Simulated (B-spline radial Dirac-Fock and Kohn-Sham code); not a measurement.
# What relativity does to the binding energies of Fr

System: the Fr atom, [Rn] 7s1.

Both columns are ΔSCF binding energies of the configuration average from a radial atomic solver: non-relativistic Hartree-Fock with a point nucleus, and Dirac-Fock with a finite nucleus and the Coulomb interaction alone, averaged over the two j levels with weights 2j+1.

```csv
shell,Hartree-Fock (eV),Dirac-Fock (eV),shift (eV),shift (%)
1s,89961.0,101736.2,+11775.12,+13.09
2s,15517.2,18727.8,+3210.63,+20.69
2p,14954.9,16048.9,+1093.99,+7.32
3s,3863.8,4678.0,+814.17,+21.07
3p,3593.0,3901.0,+308.00,+8.57
3d,3092.5,3062.2,-30.33,-0.98
4s,955.5,1167.1,+211.63,+22.15
4p,832.4,906.1,+73.71,+8.86
4d,605.3,591.6,-13.71,-2.27
4f,291.9,260.5,-31.41,-10.76
5s,200.8,244.2,+43.37,+21.60
5p,153.7,163.9,+10.19,+6.63
5d,72.00,64.64,-7.36,-10.22
6p,15.93,15.97,+0.04,+0.26
7s,3.20,3.59,+0.39,+12.16
```

Relativity binds 1s, 2s, 2p, 3s, 3p, 4s, 4p, 5s, 5p, 6p, 7s more strongly, among those listed most of all 4s in relative terms, and 3d, 4d, 4f, 5d more weakly, because the contracted s and p shells screen the nucleus better.

Values without a named source are computed, but for edge energies of neutral atoms, which are taken from tables.
